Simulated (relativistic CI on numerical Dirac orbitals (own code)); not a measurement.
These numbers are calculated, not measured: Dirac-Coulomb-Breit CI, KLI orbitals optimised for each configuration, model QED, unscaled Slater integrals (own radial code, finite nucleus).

CI space (outside the closed core [Ar] 3d10): 4s2.4p6.4d5, 4s2.4p6.4d4.4f, 4s2.4p5.4d6, 4s2.4p5.4d5.4f, 4s.4p6.4d6, 4s.4p6.4d5.4f, 4s2.4p6.4d3.4f.5s, 4s2.4p6.4d4.5s, 4s2.4p6.4d4.5p, 4s2.4p6.4d4.5d, 4s2.4p5.4d5.5s, 4s2.4p6.4d4.5f, 4s2.4p6.4d3.5s.5p, 4s2.4p6.4d4.5g, 4s.4p6.4d4.4f.5s, 4p6.4d6.4f, 4s2.4p6.4d4.6s, 4p6.4d7, 4p5.4d8, 4p5.4d7.4f, 4s2.4p6.4d3.5s2, 4s2.4p6.4d2.4f.5s2, 4s2.4p5.4d3.4f.5s2, 4s.4p6.4d3.4f.5s2. Double excitations out of closed p, d and f shells are left out; levels of such configurations are missing from the list, as are those of other unlisted configurations, and high levels can miss mixing partners. These lack a partner that the ground configuration has and come out too high: 4s2.4p5.4d5.5s.

At this charge energies of transitions that change n are usually good to better than 1 %, and those within a shell (Δn = 0) to a few per cent.

Outline of the computed level scheme of Mt LXIX. Lowest level of each configuration: 4s2.4p6.4d5 2D_5/2 at 0.000 eV; 4s2.4p6.4d4.4f 4G°_5/2 at 353.786 eV; 4s2.4p5.4d6 4G°_11/2 at 440.069 eV.

Some strong electric-dipole decays among the lowest 45 levels: 4s2.4p5.4d6 2D°_5/2 → 4s2.4p6.4d5 2D_5/2 (6.8e+11 s⁻¹); 4s2.4p5.4d6 4D°_7/2 → 4s2.4p6.4d5 2D_5/2 (3.4e+11 s⁻¹); 4s2.4p5.4d6 4D°_7/2 → 4s2.4p6.4d5 2D_5/2 (2.8e+11 s⁻¹); 4s2.4p6.4d4.4f 2F°_7/2 → 4s2.4p6.4d5 2D_5/2 (2.7e+11 s⁻¹); 4s2.4p5.4d6 2D°_5/2 → 4s2.4p6.4d5 4G_7/2 (2.7e+10 s⁻¹); 4s2.4p5.4d6 4D°_7/2 → 4s2.4p6.4d5 2G_9/2 (2.5e+10 s⁻¹); 4s2.4p5.4d6 4G°_11/2 → 4s2.4p6.4d5 2H_11/2 (2.3e+10 s⁻¹); 4s2.4p5.4d6 4F°_9/2 → 4s2.4p6.4d5 4G_7/2 (1.5e+10 s⁻¹).

LS names give the leading component of a level, which can be under half, so a name can repeat, a term be missing and a line seem to break the LS rules.

Cost: the calculation behind this needed 9.4 s on one thread of Intel Xeon 6975P-C (Granite Rapids). The host was shared with other jobs, which can slow a run.
